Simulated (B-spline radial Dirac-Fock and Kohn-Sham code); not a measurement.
## Auger decay of the N3 hole in Hs³⁺

System: Hs³⁺, configuration 1s2 2s2 2p6 3s2 3p6 3d10 4s2 4p6 4d10 4f14 5s2 5p6 5d10 5f14 6s2 6p6 6d4 7s1 (predicted ground configuration).

The computed values come from a radial B-spline solver: a relativistic independent-particle model: LDA orbitals of the hole state, radiative multipoles to third order, Auger rates from the Coulomb interaction with a continuum orbital, Dirac-Fock energies. Kinetic energies are configuration averages from the vacuum level; the two-hole energies are estimated from single-hole states.

```
transition  kinetic energy (eV)  width (meV)  share (%)
   N3-N4O4                49.29          234        2.4
   N3-N4O5                73.02          332        3.4
   N3-N5O4                148.4         1400       14.3
   N3-N5O5                173.5         1630       16.6
   N3-N6O1                204.2          175        1.8
   N3-N7O1                232.4          401        4.1
   N3-N5P1                    –          307        3.1
   N3-N5P2                331.0          303        3.1
   N3-N7O2                335.7          235        2.4
   N3-N5O6                353.3          307        3.1
   N3-N5O7                358.2          362        3.7
   N3-N5P3                365.2          230        2.4
   N3-N6O3                473.1          578        5.9
   N3-N7O3                501.4          696        7.1
   N3-N7O7                863.6          141        1.4
   N3-O3O5               1121.6          145        1.5
```

A dash stands for an energy that rests on an unreliable hole state.

Coster-Kronig rates are the weakest part of this model and often come out 1.5 to 2.5 times too large. The listed channels hold 76 % of the non-radiative rate. Summed by principal shells, of 9.78 eV in all: NNO 73.7 %, NNP 14.7 %, NOO 9.0 %, NOP 1.6 %, NNN 0.6 %, NNQ 0.4 %.
